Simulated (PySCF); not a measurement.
NICS in isomers of C7H6O2.

NICS is the negative of the GIAO shielding at a point without a nucleus: at the ring centre (0) and 1 Å above and below it (1); zz is the component along the ring normal. Level: GIAO PBE0/pcSseg-1 (PySCF, non-relativistic, gas phase) on the GFN2-xTB geometries, one conformer each. Atom numbers follow the mapped SMILES.

Question: Order these rings by mean NICS(1)zz, lowest (most negative) first (ppm).
A. ring C2–C3–C4–C5–C6 in `[CH2:1]=[C:2]1[CH:3]=[CH:4][CH:5]=[C:6]1[C:7](=[O:8])[OH:9]`
B. ring C3–C4–C5–C6 in `[CH:1]#[C:2][C:3]1=[CH:4][CH2:5][C@H:6]1[O:7][CH:8]=[O:9]`
C. ring C5–C6–O7–C8 in `[CH3:1][CH:2]=[C:3]=[C:4]=[C:5]1[CH2:6][O:7][C:8]1=[O:9]`
D. ring C3–C5–C6 in `[CH:1]#[C:2][C@:3]1([CH3:4])[CH:5]=[C:6]1[O:7][CH:8]=[O:9]`
E. ring C4–C5–C6–O7–C8 in `[CH3:1][C:2]#[C:3][C@@H:4]1[CH:5]=[CH:6][O:7][C:8]1=[O:9]`
F. ring C4–C5–C6–C7–O9 in `[CH3:1][C:2]#[C:3][c:4]1[cH:5][cH:6][c:7]([OH:8])[o:9]1`

Answer: F (-20.8), D (-11.2), A (-5.6), E (-3.5), C (-1.9), B (0.8).

```json
{"SMILES": "CC#Cc1ccc(O)o1", "ring": "5-membered ring with O; formal bonds all aromatic", "NICS(0)": "-11.8", "NICS(1)": "-8.8", "NICS(1)zz": "-20.8", "HOMA": "0.35", "rms pucker (Å)": "0.00", "ring atoms with four or more neighbours": "0"}
{"SMILES": "C#C[C@]1(C)C=C1OC=O", "ring": "3-membered carbocycle; formal bonds 1 double, 2 single", "NICS(0)": "-31.3", "NICS(1)": "-5.6", "NICS(1)zz": "-11.2", "HOMA": "–", "rms pucker (Å)": "0.00", "ring atoms with four or more neighbours": "1"}
{"SMILES": "C=C1C=CC=C1C(=O)O", "ring": "5-membered carbocycle; formal bonds 2 double, 3 single", "NICS(0)": "0.1", "NICS(1)": "-4.4", "NICS(1)zz": "-5.6", "HOMA": "0.11", "rms pucker (Å)": "0.00", "ring atoms with four or more neighbours": "0"}
{"SMILES": "CC#C[C@@H]1C=COC1=O", "ring": "5-membered ring with O; formal bonds 1 double, 4 single", "NICS(0)": "-2.3", "NICS(1)": "-2.8", "NICS(1)zz": "-3.5", "HOMA": "–", "rms pucker (Å)": "0.00", "ring atoms with four or more neighbours": "1"}
{"SMILES": "CC=C=C=C1COC1=O", "ring": "4-membered ring with O; formal bonds all single", "NICS(0)": "-1.0", "NICS(1)": "-1.6", "NICS(1)zz": "-1.9", "HOMA": "–", "rms pucker (Å)": "0.00", "ring atoms with four or more neighbours": "1"}
{"SMILES": "C#CC1=CC[C@H]1OC=O", "ring": "4-membered carbocycle; formal bonds 1 double, 3 single", "NICS(0)": "-0.7", "NICS(1)": "-2.5", "NICS(1)zz": "0.8", "HOMA": "–", "rms pucker (Å)": "0.01", "ring atoms with four or more neighbours": "2"}
```

NICS(0) gives another order. The isotropic NICS(1) gives another order. HOMA uses Krygowski's 1993 parameters; it is left out where a ring has a four-coordinate atom, a triple bond, no multiple bond or a kind of bond without parameters. NICS(1) and NICS(1)zz are means over the two faces.

Time and hardware: 6 timed runs behind this (PBE0/pcSseg-1 NMR shielding; inputs of 15 atoms) needed 32 to 52 s of wall time each (median 45 s), on one thread of various Arm Neoverse and Intel Xeon processors (where recorded). Some hosts were shared with other jobs, which can slow a run.
